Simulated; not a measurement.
# Reading a saddle point

A first-order saddle point of C₂H₈AlFO, singlet, PBE0-D4/def2-TZVP, with one imaginary mode of 338i cm⁻¹:

```xyz
13
angstrom
Al -0.4777 0.2165 -0.0704
C 1.1630 0.0354 1.1579
C -0.2632 -0.2192 -1.9466
O -1.5956 1.4281 0.3467
H -0.0420 -1.0940 1.2682
F -0.9478 -1.4333 0.9328
H 1.2123 0.9960 1.6794
H 2.0103 -0.0304 0.4681
H 1.3949 -0.7067 1.9393
H 0.2497 -1.1740 -2.0915
H 0.3213 0.5460 -2.4671
H -1.2309 -0.2792 -2.4517
H -1.7941 1.7146 1.2349
```

Program: an electronic-structure code. Basis: def2-TZVPP and def2-QZVPP. Cores are frozen in the correlated methods. Extrapolation: Hartree–Fock as exp(−7.88 √X), correlation as X^−2.97.

(1) Which contacts change along the imaginary mode, and what lies on either side? (Judge from chemistry; the calculation decides.)

(2) Which side is lower, and how far does the saddle lie above each? (To be estimated.)

The T1 diagnostic stays at or below 0.012.

## Answers

(1) By the calculation: The step is C₂H₇AlO ([CH3][Al]([CH3])[OH]) + HF → CH₄AlFO ([CH3][Al]([OH])[F]) + CH₄, with the molecules in contact on both sides. Shortening one way: Al1–F6, C2–H5; lengthening the same way: Al1–C2, H5–F6.
```csv
pair,one side (Å),saddle (Å),other side (Å)
Al1–F6,2.18,1.99,1.66
C2–H5,2.45,1.66,1.09
Al1–C2,1.98,2.06,2.96
H5–F6,0.93,1.02,2.56
```

(2) Computed: The side with Al1–F6, C2–H5 short is lower by 43.44 kcal/mol; the saddle lies 47.22 kcal/mol above it and 3.79 kcal/mol above the other (CCSD(T) at an estimated basis limit (MP2 extrapolated from triple and quadruple zeta, plus CCSD(T) − MP2 in triple zeta); electronic energies).

Labels in which every atom is bracketed show which atoms are joined, not bond orders.

For scale, one of the runs: CCSD(T)/def2-TZVPP, 278 basis functions, launched by `dft run in.yaml --threads 8 --pin off --events-out ev --progress --plain --max-ram 19148MiB`. The run took 2.4 min on 8 CPU threads of an Intel Xeon (shared host), with 8 GiB of host memory at its peak.
